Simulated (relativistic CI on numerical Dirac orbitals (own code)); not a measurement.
Radial parameters of Es24+

Calculated at this level of theory: Dirac-Coulomb-Breit CI, KLI orbitals optimised for each configuration, model QED, unscaled Slater integrals (own radial code, finite nucleus).

Slater integrals F^k, G^k are unscaled and averaged over j, outside the closed core [Kr] 4d10 4f14; ζ comes from projecting the Hamiltonian with its Breit term on Σ l·s of the shell.

- 5s2.5p6.5d7: F^2(5d,5d) = 153020, F^4(5d,5d) = 105760, ζ(5d) = 53209 cm⁻¹; <r>(5d) = 0.6834, <r^2>(5d) = 0.5247 (bohr units).
- 5s2.5p6.5d6.5f: F^2(5d,5d) = 153100, F^4(5d,5d) = 105820, ζ(5d) = 53429, F^2(5d,5f) = 141860, F^4(5d,5f) = 96713, G^1(5d,5f) = 175810, G^3(5d,5f) = 112610, G^5(5d,5f) = 82184, ζ(5f) = 8167.6 cm⁻¹; <r>(5d) = 0.6828, <r^2>(5d) = 0.5239, <r>(5f) = 0.7568, <r^2>(5f) = 0.649 (bohr units).
- 5s2.5p5.5d8: ζ(5p) = 536950, F^2(5d,5d) = 153110, F^4(5d,5d) = 105820, F^2(5p,5d) = 158520, G^1(5p,5d) = 195940, G^3(5p,5d) = 125170, ζ(5d) = 53468 cm⁻¹; <r>(5p) = 0.6173, <r^2>(5p) = 0.4271, <r>(5d) = 0.6828, <r^2>(5d) = 0.5239 (bohr units).

(1) Give the Racah parameters of the d shell in 5s2.5p6.5d7.

Averages of the first 10 configurations, taken without configuration mixing, which lowers the lowest level and can move excited configurations by several eV; other configurations of the list can lie among them:

```json
{"Configuration": "5s2.5p6.5d7", "Parity": "even", "States": "120", "Average energy above the lowest level (eV)": "23.1"}
{"Configuration": "5s2.5p6.5d6.5f", "Parity": "odd", "States": "2940", "Average energy above the lowest level (eV)": "180.3"}
{"Configuration": "5s2.5p5.5d8", "Parity": "odd", "States": "270", "Average energy above the lowest level (eV)": "195.9"}
{"Configuration": "5s2.5p4.5d9", "Parity": "even", "States": "150", "Average energy above the lowest level (eV)": "371.0"}
{"Configuration": "5s2.5p6.5d6.6s", "Parity": "even", "States": "420", "Average energy above the lowest level (eV)": "177.3"}
{"Configuration": "5s2.5p6.5d6.5g", "Parity": "even", "States": "3780", "Average energy above the lowest level (eV)": "322.8"}
{"Configuration": "5s.5p6.5d8", "Parity": "even", "States": "90", "Average energy above the lowest level (eV)": "347.8"}
{"Configuration": "5s2.5p6.5d6.6p", "Parity": "odd", "States": "1260", "Average energy above the lowest level (eV)": "237.8"}
{"Configuration": "5s2.5p6.5d5.6s2", "Parity": "even", "States": "252", "Average energy above the lowest level (eV)": "335.2"}
{"Configuration": "5s2.5p6.5d5.5f.6s", "Parity": "odd", "States": "7056", "Average energy above the lowest level (eV)": "335.9"}
```

## Answers

(1) B = F²/49 − 5F⁴/441 = 1924 cm⁻¹ and C = 35F⁴/441 = 8394 cm⁻¹.

The run behind this needed 1.7 s on one thread (processor not recorded).
